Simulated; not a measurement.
Reactions of C$_{2}$H$_{8}$O$_{2}$Si, SMILES `CC(O)O[SiH3]`.

Isolated molecules relaxed with PBE0-D4/def2-TZVP; ΔE leaves out vibrations. CCSD(T)/CBS is the MP2 limit (def2-TZVPP, def2-QZVPP) plus CCSD(T) − MP2 in def2-TZVPP, frozen cores. This one scheme is used for every species. DFT in def2-TZVPP. For Ga outer-core shells are correlated without core-valence functions, which leaves a few kJ/mol of doubt a bond. Scalar relativity is left out up to krypton. One conformer a species, not always the lowest.

```
                                                                  reaction  CCSD(T)/CBS(def2) (kJ/mol)
              `CC(O)O[SiH3]` + `[OH][AlH2]` → `CC(O)[O][AlH2]` + `O[SiH3]`                           ?
                     `CC(O)O[SiH3]` + `NB(N)O` → `NB(N)O[SiH3]` + `CC(O)O`                         -19
             `CC(O)O[SiH3]` + `S[CH2][ZnH]` → `CS[CH2][ZnH]` + `OCO[SiH3]`                           ?
                               `CC(O)O[SiH3]` + H₂S → `CC(O)S` + `O[SiH3]`                           3
                           `CC(O)O[SiH3]` + `NCS` → `NCS[SiH3]` + `CC(O)O`                          22
                               `CC(O)O[SiH3]` + H₂S → `OC(S)O[SiH3]` + CH₄                          15
              `CC(O)O[SiH3]` + `[OH][AlH2]` → `[AlH2][O][SiH3]` + `CC(O)O`                         -31
`CC(O)O[SiH3]` + `[OH][Al]([OH])[F]` → `[OH][Al]([F])[O][SiH3]` + `CC(O)O`                         -31
          `CC(O)O[SiH3]` + `[SH][GaH][Cl]` → `C[S][GaH][Cl]` + `OCO[SiH3]`                          37
             `CC(O)O[SiH3]` + `N[SiH](O)F` → `O[SiH](F)N[SiH3]` + `CC(O)O`                           ?
```

**Question.** Fill in the missing values. (Estimate.)

**Answer.** The calculation gave: `CC(O)O[SiH3]` + `[OH][AlH2]` → `CC(O)[O][AlH2]` + `O[SiH3]`: -1.0 kJ/mol; `CC(O)O[SiH3]` + `S[CH2][ZnH]` → `CS[CH2][ZnH]` + `OCO[SiH3]`: +26.9 kJ/mol; `CC(O)O[SiH3]` + `N[SiH](O)F` → `O[SiH](F)N[SiH3]` + `CC(O)O`: +24.2 kJ/mol.

Largest T1 diagnostic: 0.014, for `S[CH2][ZnH]`.

Wall times of runs on species here (3 to 13 atoms): PBE0-D4/def2-TZVPP single point (23 runs), 0.25 to 4.1 s each; MP2/def2-QZVPP single point (16 runs), 4.2 to 31 s each; PBE0-D4/def2-TZVP relaxation (23 runs), 0.6 s to 2.2 min each; PBE0-D4/def2-TZVP vibrational analysis (21 runs), 1.7 s to 3.6 min each. They ran on 2 to 4 threads of various AMD EPYC, Arm Neoverse and Intel Xeon processors (where recorded). Some hosts were shared, and the program was a development build.
